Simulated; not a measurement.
Isomers of CH₇GaSSi, relaxed with PBE0-D4/def2-TZVP; electronic energies, one conformer each and not always the lowest. Functionals use def2-TZVPP; CBS adds triple-zeta CCSD(T) − MP2 to the MP2 limit of def2-TZVPP and def2-QZVPP.

Outer-core shells of Ga are correlated without core-valence functions. Scalar relativity is left out up to krypton. Spin–orbit coupling is left out.

Task: Order them by energy at frozen-core CCSD(T)/CBS, lowest first. (Estimate.)
A. `[SiH3]C[S][GaH2]`
B. `[CH3][Ga]([SiH3])[SH]`
C. `C[SiH2][S][GaH2]`

Result: C (0.0 kcal/mol), B (11.0 kcal/mol), A (30.4 kcal/mol).

Task: How do HF/CBS(def2), B3LYP-D4, ωB97M-V, B2PLYP place them (kcal/mol, against `C[SiH2][S][GaH2]`)? (Estimate.)

Result: The calculation gave: 
```
                 isomer  HF/CBS(def2)  B3LYP-D4  ωB97M-V  B2PLYP
`[CH3][Ga]([SiH3])[SH]`          14.0      10.9     12.7    10.7
     `[SiH3]C[S][GaH2]`          31.5      29.6     30.5    30.4
```

B3LYP here is the variant with VWN-RPA as its local correlation; programs differ in this.

Wall-clock time of a run on species here: PBE0-D4/def2-TZVP vibrational analysis, 46 s. It ran on one NVIDIA H100 GPU, with 2 threads of AMD EPYC 7R13. Shared host and GPU; development build.
